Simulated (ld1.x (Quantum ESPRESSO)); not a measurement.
**Building the PAW potential for Ra (PBE, scalar-relativistic).**

ld1.x (Quantum ESPRESSO) 7.5 was run on this input:

```
&input
   title='Ra', zed=88., rel=1, dft='PBE', iswitch=3,
   config='[Rn] 6d0 7s2 7p0',
   nld=3, rlderiv=3.85, eminld=-5.0, emaxld=5.0, deld=0.02
 /
 &inputp
   pseudotype=3, lpaw=.true., tm=.true., lloc=-1, rcloc=2.65,
   nlcc=.true., new_core_ps=.true.,
   which_augfun='BESSEL', rmatch_augfun=1.85,
   file_pseudopw='Ra.UPF', file_wfcaegen='ae.wfc', file_wfcncgen='nc.wfc', file_beta='beta', file_chi='chi', file_wfcusgen='us.wfc'
 /
6
6S  1  0   2.00   0.00  2.15  2.55  0.0
7S  2  0   2.00   0.00  2.15  2.55  0.0
6P  2  1   6.00   0.00  2.80  3.25  0.0
7P  3  1   0.00   0.00  2.80  3.25  0.0
6D  3  2   0.00   0.00  2.75  3.55  0.0
6D  3  2   0.00   1.90  2.75  3.55  0.0
 &test
   configts(1)='6s2 6p6 6d0 7s2 7p0'
 /
```

Command:

```bash
ld1.x < Ra.in > Ra.out
```

Output (shortened: banner, matrices, multipoles, cross overlaps and the repeated all-electron block are left out):

```
Program LD1 v.7.5
     --------------------------- All-electron run ----------------------------

     Ra
     scalar relativistic calculation

     atomic number is 88.00
     dft =PBE   lsd =0 sic =0 latt =0  beta=0.20 tr2=1.0E-14
     Exchange-correlation= PBE
                           (   1   4   3   4   0   0   0)
     mesh =1287 r(mesh) =  99.25211 a.u. xmin = -7.00 dx = 0.01250
     1 Ry =  13.60569312 eV, c = 137.03599908

     n l     nl                  e(Ry)          e(Ha)          e(eV)
     1 0     1S 1( 2.00)     -7661.8001     -3830.9000   -104244.1007
     2 0     2S 1( 2.00)     -1408.0449      -704.0224    -19157.4268
     2 1     2P 1( 6.00)     -1185.7713      -592.8857    -16133.2409
     3 0     3S 1( 2.00)      -349.2708      -174.6354     -4752.0714
     3 1     3P 1( 6.00)      -286.8596      -143.4298     -3902.9231
     4 0     4S 1( 2.00)       -85.6922       -42.8461     -1165.9011
     4 1     4P 1( 6.00)       -65.2820       -32.6410      -888.2063
     3 2     3D 1(10.00)      -229.1484      -114.5742     -3117.7227
     5 0     5S 1( 2.00)       -17.8199        -8.9100      -242.4524
     5 1     5P 1( 6.00)       -11.7318        -5.8659      -159.6188
     4 2     4D 1(10.00)       -43.5338       -21.7669      -592.3069
     6 0     6S 1( 2.00)        -2.5699        -1.2850       -34.9655
     5 2     5D 1(10.00)        -5.0862        -2.5431       -69.2018
     4 3     4F 1(14.00)       -20.0286       -10.0143      -272.5029
     6 1     6P 1( 6.00)        -1.2185        -0.6093       -16.5790
     6 2     6D 1( 0.00)        -0.0964        -0.0482        -1.3116
     7 0     7S 1( 2.00)        -0.2412        -0.1206        -3.2814
     7 1     7P 1( 0.00)        -0.0741        -0.0371        -1.0087

     final scf error:  9.0E-16 reached in  35 iterations

     Etot =  -49948.629694 Ry,  -24974.314847 Ha, -679585.727526 eV

     Ekin =   57794.692121 Ry,   28897.346060 Ha,  786336.845134 eV
     Encl = -125675.026770 Ry,  -62837.513385 Ha,-1709895.847462 eV
     Eh   =   18804.243937 Ry,    9402.121968 Ha,  255844.772416 eV
     Exc  =    -872.538981 Ry,    -436.269491 Ha,  -11871.497613 eV

     normalization and overlap integrals

     s(1S/1S) =  1.000000  <r> =   0.0145  <r2> =    0.0003  r(max) =   0.0087
     s(2S/2S) =  1.000000  <r> =   0.0612  <r2> =    0.0044  r(max) =   0.0516
     s(2P/2P) =  1.000000  <r> =   0.0564  <r2> =    0.0039  r(max) =   0.0438
     s(3S/3S) =  1.000000  <r> =   0.1578  <r2> =    0.0285  r(max) =   0.1455
     s(3P/3P) =  1.000000  <r> =   0.1611  <r2> =    0.0301  r(max) =   0.1474
     s(4S/4S) =  1.000000  <r> =   0.3438  <r2> =    0.1333  r(max) =   0.3239
     s(4P/4P) =  1.000000  <r> =   0.3687  <r2> =    0.1543  r(max) =   0.3448
     s(3D/3D) =  1.000000  <r> =   0.1463  <r2> =    0.0250  r(max) =   0.1207
     s(5S/5S) =  1.000000  <r> =   0.7314  <r2> =    0.5980  r(max) =   0.6857
     s(5P/5P) =  1.000000  <r> =   0.8256  <r2> =    0.7653  r(max) =   0.7673
     s(4D/4D) =  1.000000  <r> =   0.3842  <r2> =    0.1700  r(max) =   0.3491
     s(6S/6S) =  1.000000  <r> =   1.6739  <r2> =    3.1346  r(max) =   1.5260
     s(5D/5D) =  1.000000  <r> =   0.9957  <r2> =    1.1296  r(max) =   0.8804
     s(4F/4F) =  1.000000  <r> =   0.3877  <r2> =    0.1772  r(max) =   0.3081
     s(6P/6P) =  1.000000  <r> =   2.0958  <r2> =    4.9617  r(max) =   1.8407
     s(6D/6D) =  1.000000  <r> =   4.3018  <r2> =   22.5470  r(max) =   3.0349
     s(7S/7S) =  1.000000  <r> =   4.7377  <r2> =   25.3693  r(max) =   4.0966
     s(7P/7P) =  1.000000  <r> =   6.9204  <r2> =   54.6808  r(max) =   5.7412

     ------------------------ End of All-electron run ------------------------

     --------------------- Generating PAW atomic setup --------------------

      Generating local potential from pseudized AE potential:
      Matching radius rcloc =   2.6500

      Local pseudo, rcloc= 2.645 Estimated cut-off energy=     3.60 Ry

      Computing core charge for nlcc:

       r > 1.35 : true rho core
      Core charge pseudized with two Bessel functions
      Integrated core pseudo-charge :  23.50
      Wfc-us  6S rcutus= 2.580  Estimated cut-off energy=     8.27 Ry
      Wfc-us  7S rcutus= 2.580  Estimated cut-off energy=    16.44 Ry
      Wfc-us  6P rcutus= 3.231  Estimated cut-off energy=     8.19 Ry
      Wfc-us  7P rcutus= 3.231  Estimated cut-off energy=    15.01 Ry
      Wfc-us  6D rcutus= 3.570  Estimated cut-off energy=     8.81 Ry
      Wfc-us  6D rcutus= 3.570  Estimated cut-off energy=    17.15 Ry

     Required augmentation: BESSEL   radius:    1.850000
     Suggested rho cutoff for augmentation:  28.58 Ry

     Estimated PAW energy = -910.797055 Ryd

     ------------------- End of pseudopotential generation -------------------

     Computing logarithmic derivative in   3.87263
     Computing logarithmic derivative in   3.87263
     Computing the partial wave expansion
     R is outside the sphere for l=    0 j= 0.00
     R is outside the sphere for l=    0 j= 0.00
     R is outside the sphere for l=    1 j= 0.00
     R is outside the sphere for l=    1 j= 0.00
     R is outside the sphere for l=    2 j= 0.00
     R is outside the sphere for l=    2 j= 0.00

     ---------------------- Testing the pseudopotential ----------------------

     Ra
     scalar relativistic calculation

     atomic number is 88.00   valence charge is 10.00
     dft = SLA  PW   PBX  PBC   lsd =0 sic =0 latt =0  beta=0.20 tr2=1.0E-14
     mesh =1287 r(mesh) =  99.25211 xmin = -7.00 dx = 0.01250

     n l     nl             e AE (Ry)        e PS (Ry)    De AE-PS (Ry)
     1 0     6S   1( 2.00)       -2.56992       -2.56984       -0.00008
     2 1     6P   1( 6.00)       -1.21853       -1.21847       -0.00006
     3 2     6D   1( 0.00)       -0.09640       -0.09639       -0.00001
     2 0     7S   1( 2.00)       -0.24118       -0.24117       -0.00001
     3 1     7P   1( 0.00)       -0.07414       -0.07414        0.00000

     eps = 2.8E-16  iter =  8

     Etot =  -49948.629694 Ry,  -24974.314847 Ha, -679585.727526 eV
     Etotps =  -910.797066 Ry,    -455.398533 Ha,  -12392.025371 eV

     Ekin =     103.171336 Ry,      51.585668 Ha,    1403.717536 eV
     Encl =    -178.744648 Ry,     -89.372324 Ha,   -2431.944827 eV
     Ehrt =      37.315639 Ry,      18.657819 Ha,     507.705129 eV
     Ecxc =    -872.539392 Ry,    -436.269696 Ha,  -11871.503209 eV
     (Ecc =     -55.375461 Ry,     -27.687730 Ha,    -753.421527 eV)

     ---------------------- End of pseudopotential test ----------------------
```

The ghost test of this file was not conclusive. Its overlap operator is not positive definite in a basis up to 400 Ry (lowest eigenvalue s -0.74, p -0.05), so the file is unfit for use: the generalised eigenproblem breaks down once the basis is large enough, and its test numbers describe a broken file.

Generation and configuration tests took about 2.5 s on one core of a shared server CPU.
